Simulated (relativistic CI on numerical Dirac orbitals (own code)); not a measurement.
## Calculated levels, Es⁸⁸⁺

Calculated at this level of theory: Dirac-Coulomb-Breit CI, KLI orbitals optimised for each configuration, QED by a radiative potential, unscaled Slater integrals (own radial code, finite nucleus).

Configurations in the expansion (outside the closed core [Ne]): 3s, 3p, 3d, 4s, 4p, 4d, 4f, 5s, 5p, 5d, 5f, 5g, 6s, 6p, 6d. Levels of other configurations are missing.

The lowest level is 3s ²S1/2, with 100 % of that term; Hund's rules for 3s give ²S with J = 1/2, in agreement.

```tsv
No.	Configuration	Term	J	E (eV)	%	Next component (%)	Landé g	jj configuration (%)
1	3s	²S	1/2	0.0	100		1.963	3s (100)
2	3p	²P°	1/2	259.5	100		0.627	3p1/2 (100)
3	3p	²P°	3/2	1829.8	100		1.307	3p3/2 (100)
4	3d	²D	3/2	2097.3	100		0.773	3d3/2 (100)
5	3d	²D	5/2	2418.2	100		1.175	3d5/2 (100)
6	4s	²S	1/2	6774.7	100		1.981	4s (100)
7	4p	²P°	1/2	6880.2	100		0.645	4p1/2 (100)
8	4p	²P°	3/2	7522.2	100		1.319	4p3/2 (100)
9	4d	²D	3/2	7623.4	100		0.785	4d3/2 (100)
10	4d	²D	5/2	7762.0	100		1.186	4d5/2 (100)
11	4f	²F°	5/2	7810.7	100		0.843	4f5/2 (100)
12	4f	²F°	7/2	7872.1	100		1.130	4f7/2 (100)
13	5s	²S	1/2	9755.9	100		1.989	5s (100)
14	5p	²P°	1/2	9808.1	100		0.653	5p1/2 (100)
15	5p	²P°	3/2	10129.6	100		1.324	5p3/2 (100)
16	5d	²D	3/2	10179.0	100		0.790	5d3/2 (100)
17	5d	²D	5/2	10250.4	100		1.191	5d5/2 (100)
18	5f	²F°	5/2	10274.7	100		0.848	5f5/2 (100)
19	5f	²F°	7/2	10306.3	100		1.134	5f7/2 (100)
20	5g	²G	7/2	10309.6	100		0.880	5g7/2 (100)
21	5g	²G	9/2	10328.1	100		1.103	5g9/2 (100)
22	6s	²S	1/2	11320.9	100		1.993	6s (100)
23	6p	²P°	1/2	11350.4	100		0.657	6p1/2 (100)
24	6p	²P°	3/2	11533.5	100		1.327	6p3/2 (100)
25	6d	²D	3/2	11561.3	100		0.793	6d3/2 (100)
26	6d	²D	5/2	11602.6	100		1.194	6d5/2 (100)
```

Energies count from the lowest computed level; ° marks odd parity. Filled j subshells are mostly left out of the jj labels.

The mean weight of the leading LS term, summed over parents, in these 26 levels is 100 %, and that of the leading jj configuration (from the same eigenvectors) 100 %.

At this charge energies of transitions that change n are usually good to better than 1 %, and those within a shell (Δn = 0) to a few per cent.

Run time: the run behind this took 0.4 s (wall time) on one thread (processor not recorded).
